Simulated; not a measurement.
Program: an electronic-structure code. Geometries: PBE0-D4/def2-TZVP. ΔE: electronic, gas phase. CBS: MP2 limit from def2 TZ/QZ plus the TZ coupled-cluster correction, frozen cores. DFT in def2-TZVPP. One conformer a species, not always the lowest. Close contacts that the SMILES don't draw, and that count in the energies: H···Si 1.63 Å in `F[SiH2]C1[SiH2][SiH2]1`.

Consider the isomerisation: `F[SiH2]C1[SiH2][SiH2]1` → `FC1[SiH2][SiH2][SiH2]1`.

```csv
level,ΔE (kcal/mol)
ωB97M-V,38.5
MP2/def2-TZVPP,41.2
SCS-MP2/def2-TZVPP,39.4
CCSD/CBS(def2),37.7
```

Task: What does CCSD(T)/CBS give? (An estimate is asked.)

Result: the program gave: +37.7 kcal/mol. The listed levels differ from it by 0.8, 3.5, 1.7, 0.0 kcal/mol.

Largest T1 diagnostic among the species: 0.014.

In def2-TZVPP, CCSD(T) changes the Hartree–Fock value by +1.8 kcal/mol (the triples alone add −0.0 kcal/mol) and MP2 changes it by +5.6 kcal/mol. From PBE to PBE0 (25 % exact exchange), in def2-TZVPP and without D4, ΔE moves by +1.2 kcal/mol.

CCSD(T)/CBS has its own doubt, a few kJ/mol and more with outer-core shells, so smaller differences from it don't rank the levels.

Wall-clock times of runs on species here (12 atoms): PBE0-D4/def2-TZVPP single point (2 runs), 3.2 to 3.7 s each; PBE0-D4/def2-TZVP vibrational analysis, 2.8 min. They ran on 4 threads of AMD EPYC 7B13 or Intel Xeon at 2.6 GHz. The hosts were shared, so the times are rough. The program was a development build.
